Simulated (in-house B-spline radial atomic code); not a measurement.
Response of At7+ as one setting changes: the share of exact exchange in a PBE hybrid. A dash marks a strongly mixed or unbound state. Computed with an all-electron radial atomic-structure program (B-spline basis): linear response of the closed shell [Xe] 4f14 5d10 with the functional's adiabatic kernel; scalar-relativistic (spin-free one-electron X2C), finite nucleus, no spin-orbit coupling, no double excitations, S, P, D and F terms only; shells from n = 3 respond. Only terms of natural parity with L up to 3 were computed.

Spin-orbit coupling is strong here, so these LS terms don't match observed levels.

| share of exact exchange in a PBE hybrid | lowest 1P (eV) | lowest 3P, Tamm-Dancoff (eV) | minus highest occupied level (eV) | α (bohr³) |
| --- | --- | --- | --- | --- |
| 0 | 5d → 6p 48.60 | 5d → 6p 46.60 | 123.05 | 1.852 |
| 0.1 | 5d → 6p 49.00 | 5d → 6p 46.98 | 124.20 | 1.843 |
| 0.2 | 5d → 6p 49.39 | 5d → 6p 47.36 | 125.35 | 1.833 |
| 0.3 | ? | ? | ? | ? |
| 0.4 | 5d → 6p 50.17 | 5d → 6p 48.11 | 127.66 | 1.815 |
| 0.5 | 5d → 6p 50.56 | 5d → 6p 48.48 | 128.82 | 1.806 |
| 0.6 | 5d → 6p 50.95 | 5d → 6p 48.86 | 129.99 | 1.797 |
| 0.7 | 5d → 6p 51.33 | 5d → 6p 49.23 | 131.15 | 1.789 |
| 0.8 | 5d → 6p 51.72 | 5d → 6p 49.60 | 132.32 | 1.78 |
| 0.9 | ? | ? | ? | ? |
| 1 | 5d → 6p 52.49 | 5d → 6p 50.34 | 134.66 | 1.763 |

**Question.** What belongs in the row for 0.3?

**Answer.** lowest 1P (eV): 5d → 6p 49.78; lowest 3P, Tamm-Dancoff (eV): 5d → 6p 47.73; minus highest occupied level (eV): 126.51; α (bohr³): 1.824.

**Question.** What belongs in the row for 0.9?

**Answer.** lowest 1P (eV): 5d → 6p 52.10; lowest 3P, Tamm-Dancoff (eV): 5d → 6p 49.97; minus highest occupied level (eV): 133.49; α (bohr³): 1.772.

Cost: 11 timed runs behind this took 3.1 to 4.6 s of wall time each (median 4.2 s), on one thread of Intel Xeon 6975P-C (Granite Rapids). The hosts were shared with other jobs, which can slow a run.
